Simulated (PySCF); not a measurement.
At²⁺ (astatine, charge +2): UHF calculation

Configuration: [Xe] 4f14 5d10 6s2 6p3, high-spin 4S determinant. All numbers are calculated (PySCF 2.14, scalar relativity through the core potential, in def2-TZVPPD with the def2 core potential (60 electrons) (7s6p4d2f, 59 functions)).

| Property | Result |
| --- | --- |
| Total energy | -260.418932 hartree |
| One-electron energy | -437.5798 hartree |
| Hartree (Coulomb) energy | 195.0341 hartree |
| Exchange energy | -17.8732 hartree |
| ⟨S²⟩ | 3.7536 |
| ⟨L²⟩ | 0.000 |
| Sum of ⟨r⟩ | 29.35 bohr |
| Sum of ⟨r²⟩ | 48.13 bohr² |

| shell | electrons | mean orbital energy (hartree) | rms radius, mean of both spins (bohr) |
| --- | --- | --- | --- |
| 5s α | 1 | -8.52279 | 0.851 |
| 5s β | 1 | -8.49581 | 0.851 |
| 5p α | 3 | -5.80949 | 0.960 |
| 5p β | 3 | -5.78754 | 0.960 |
| 5d α | 5 | -2.52994 | 1.19 |
| 5d β | 5 | -2.50563 | 1.19 |
| 6s α | 1 | -1.68926 | 2.04 |
| 6s β | 1 | -1.42223 | 2.04 |
| 6p α | 3 | -1.05302 | 2.49 |

Energies and moments cover only the electrons outside the core potential. Spin-orbit coupling, which splits the p, d and f shells strongly at this Z, is absent. Spin-orbit coupling is strong in this species (close to jj coupling), so the high-spin LS determinant is a model state, not a physical level.
